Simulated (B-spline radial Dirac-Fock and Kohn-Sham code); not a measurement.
# At 4p1/2: cross section and angular parameters

System: atomic astatine, configuration [Xe] 4f14 5d10 6s2 6p5; threshold 886.0 eV (tabulated edge). The computed values come from an atomic code on a B-spline grid: Dirac-Hartree-Slater photoionisation with a Latter tail; cross sections with all multipoles, angular parameters from the dipole term and its interference with E2.

The run's input, task.json:

```json
{"items": [{
  "Z": 85,
  "q": 0,
  "cfg": [[1, 0, 2], [2, 0, 2], [2, 1, 6], [3, 0, 2], [3, 1, 6], [3, 2, 10], [4, 0, 2], [4, 1, 6], [4, 2, 10], [4, 3, 14], [5, 0, 2], [5, 1, 6], [5, 2, 10], [6, 0, 2], [6, 1, 5]],
  "A": 210,
  "rrms": 5.5391,
  "do": "xps",
  "hv": [58.1, 60, 84.6, 89.1, 100, 104.0, 122.0, 150, 164.0, 180.0, 325.0, 368.0, 378.0, 383.0, 400, 561.0, 607.0, 800.0, 985.0, 1000, 1150.0, 1253.6, 1270.0, 1400.0, 2000, 2200.0, 3800.0, 5414.7, 6400.0, 10700.0],
  "edges": {"K": 95730.0, "L1": 17493.0, "L2": 16785.0, "L3": 14214.0, "M1": 4317.0, "M2": 4008.0, "M3": 3426.0, "M4": 2909.0, "M5": 2787.0, "N1": 1042.0, "N2": 886.0, "N3": 740.0, "N4": 533.0, "N5": 507.0, "N6": 210.0, "N7": 210.0, "O1": 195.0, "O2": 148.0, "O3": 115.0}
}]}
```

Command: `python xray2_run.py task.json out`

| hν (eV) | σ (kb) | β | γ | δ |
| --- | --- | --- | --- | --- |
| 985 | 32.8 | -0.186 | -0.346 | 0.198 |
| 1000 | 32.7 | -0.088 | -0.290 | 0.194 |
| 1150 | 31.7 | 0.549 | 0.186 | 0.137 |
| 1253.6 | 30.6 | 0.798 | 0.384 | 0.104 |
| 1270 | ? | ? | ? | ? |
| 1400 | 28.8 | 1.033 | 0.534 | 0.071 |
| 2000 | 21.4 | 1.444 | 0.524 | 0.015 |
| 2200 | 19.3 | 1.505 | 0.459 | 0.009 |
| 3800 | 9.30 | 1.670 | 0.069 | -0.006 |
| 5414.7 | 5.22 | 1.687 | -0.004 | -0.008 |
| 6400 | 3.87 | 1.680 | 0.033 | -0.007 |
| 10700 | 1.41 | 1.621 | 0.426 | -0.001 |

Q: Give the values at 1270 eV.

A: σ = 30.4 kb, β = 0.830, γ = 0.407, δ = 0.100.
